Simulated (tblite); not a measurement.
Q: What does the GFN2-xTB structure of `C=CCC1=CC(S[SiH3])=NN1` look like in three dimensions?

A: 
```
atom  x, y, z in Å
C1     3.534   -1.020   -0.136
C2     2.663   -0.345    0.589
C3     1.985    0.916    0.136
C4     0.510    0.708    0.051
C5    -0.540    1.310    0.707
C6    -1.686    0.662    0.214
S7    -3.358    0.893    0.591
Si8   -3.978   -0.670   -0.776
N9    -1.364   -0.265   -0.674
N10   -0.026   -0.226   -0.766
H11    3.995   -1.925    0.222
H12    3.835   -0.688   -1.117
H13    2.373   -0.694    1.571
H14    2.375    1.216   -0.840
H15    2.180    1.719    0.851
H16   -0.508    2.096    1.431
H17   -3.420   -1.925   -0.305
H18   -3.610   -0.264   -2.120
H19   -5.426   -0.628   -0.583
H20    0.462   -0.861   -1.376
```

Any rigid rotation of these coordinates is as good. Atoms count from 1 in this order. The 5 C–C bonds span 1.319 Å (C1=C2, drawn double) to 1.501 Å (C2–C3, drawn single), a spread of 0.182 Å. The 2 C–N bonds span 1.324 Å (C6–N9, aromatic) to 1.352 Å (C4–N10, aromatic), a spread of 0.028 Å. Si8 (SiH3 silicon) is distorted tetrahedral (angles from 100.4° to 116.4°). N9 (pyridine-type nitrogen) is bent (angle 105.6°).

Bonds between heavy atoms (Å): C1=C2 1.319, C2–C3 1.501, C3–C4 1.492, C4–C5 1.377, C5–C6 1.406, C6–S7 1.729, S7–Si8 2.167, C6–N9 1.324, N9–N10 1.341, C4–N10 1.352.

The geometry is computed with GFN2-xTB (gas phase).

Point group: C1 (no symmetry element, even within 0.4 Å). Its GFN2-xTB frequencies are all real (lowest 19 cm⁻¹). The numbers are those of one conformer (C1–C2–C3–C4 117°, C2–C3–C4–C5 119°, C5–C6–S7–Si8 -179°).

Wall times with 20 atoms in the input: GFN2-xTB harmonic vibrations run, 2.5 s; GFN2-xTB geometry optimisation, 3.7 s. They ran on one thread of Intel Xeon at 2.5 GHz. Each time covers all that its run computed. The hosts were shared with other jobs.
